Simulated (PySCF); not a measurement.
**Correlation energy of Sg⁹⁶⁺ (seaborgium, charge +96)**

Starting occupation: [Ne]. Computed with PySCF 2.14 in an even-tempered Gaussian basis (16 s from 26 bohr⁻², ratio 2.6; 14 p from 34 bohr⁻², ratio 2.6; 6 d from 35 bohr⁻², ratio 2.8; 3 f from 700 bohr⁻², ratio 2.8), with X2C-1e with screened-nucleus spin-orbit coupling, Gaussian nucleus. Frozen: 1s2; 8 electrons correlated; the 44 highest virtual spinors left out.

MP2 pair energies summed by pair of shells (mhartree):

| pair | energy | share (%) |
| --- | --- | --- |
| 2p1/2-2p3/2 | -118.53 | 30.9 |
| 2p3/2-2p3/2 | -108.58 | 28.3 |
| 2p3/2-2s1/2 | -62.79 | 16.4 |
| 2p1/2-2s1/2 | -42.47 | 11.1 |
| 2p1/2-2p1/2 | -31.17 | 8.1 |
| 2s1/2-2s1/2 | -19.91 | 5.2 |

Total MP2 correlation energy: -383.44 mhartree.

The virtual space was cut to 52 spinors, which keep -313.07 of the -383.44 mhartree of MP2 correlation.

```csv
level,correlation energy (mhartree)
CCSD,-313.50
(T),-0.01
CCSD(T),-313.51
```

Diagnostics: T1 = 1.0e-05, largest double amplitude 0.001.

Question: Is a single reference adequate?

Answer: Yes: T1 lies below 0.03 and no double amplitude reaches 0.07.

The coupled-cluster values are those of the cut space; adding the MP2 remainder, -70.37 mhartree, estimates the full space.

At this charge the one-electron X2C treatment keeps the bare 1/r₁₂, with no two-electron picture change or Breit term. The effect here is smaller than on the frozen 1s shell.
